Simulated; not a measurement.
One change: `[NH2][Ta](=[O])([OH])[OH]` becomes `[NH2][V](=[O])([OH])[OH]`.

PBE0-D4/def2-TZVP geometries, multiplicity 1. Each molecule was computed in one conformer, which needn't be the lowest.

Elements past krypton have def2 core potentials. Scalar relativity is left out up to krypton.

| property | `[NH2][Ta](=[O])([OH])[OH]` |
| --- | --- |
| LUMO energy (B3LYP/def2-TZVPP) / eV | -0.62 |
| LUMO energy (ωB97M-V/def2-TZVPP) / eV | 0.99 |
| LUMO energy (PBE0/def2-TZVPP) / eV | -0.30 |
| size of the dipole moment (PBE/def2-TZVPP) / D | 3.62 |
| HOMO energy (PBE0/def2-TZVPP) / eV | -7.99 |
| zero-point energy (PBE0-D4/def2-TZVP) / kJ/mol | 142.0 |

(1) Give the same properties after the change, and the shifts. (Estimate.)

## Answers

(1) Computed: 
| property | `[NH2][V](=[O])([OH])[OH]` | shift |
| --- | --- | --- |
| LUMO energy (B3LYP/def2-TZVPP) / eV | -2.42 | -1.80 |
| LUMO energy (ωB97M-V/def2-TZVPP) / eV | 0.11 | -0.88 |
| LUMO energy (PBE0/def2-TZVPP) / eV | -2.13 | -1.83 |
| size of the dipole moment (PBE/def2-TZVPP) / D | 4.77 | 1.15 |
| HOMO energy (PBE0/def2-TZVPP) / eV | -8.17 | -0.18 |
| zero-point energy (PBE0-D4/def2-TZVP) / kJ/mol | 146.0 | 4.0 |

With PBE0 the HOMO falls by 0.18 eV and the LUMO falls by 1.83 eV, so the gap narrows by about 1.65 eV. PBE moves the HOMO by -0.21 eV and ωB97M-V by -0.12 eV. Dipoles are sizes alone; their direction can turn.

B3LYP here is the variant with VWN-RPA as its local correlation; programs differ in this.

Wall times of runs on species here (9 atoms): PBE0-D4/def2-TZVPP single point (2 runs), 2.8 to 5.5 s each; B97M-V/def2-TZVPP single point (2 runs), 9.5 s each; wB97M-V/def2-TZVPP single point (2 runs), 12 to 17 s each; PBE0-D4/def2-TZVP relaxation (2 runs), 28 to 52 s each; PBE0-D4/def2-TZVP vibrational analysis (2 runs), 1.9 to 2.9 min each. They ran on 4 threads of Arm Neoverse V2 or Intel Xeon Platinum 8259CL. The hosts were shared, so the times are rough. The program was a development build.
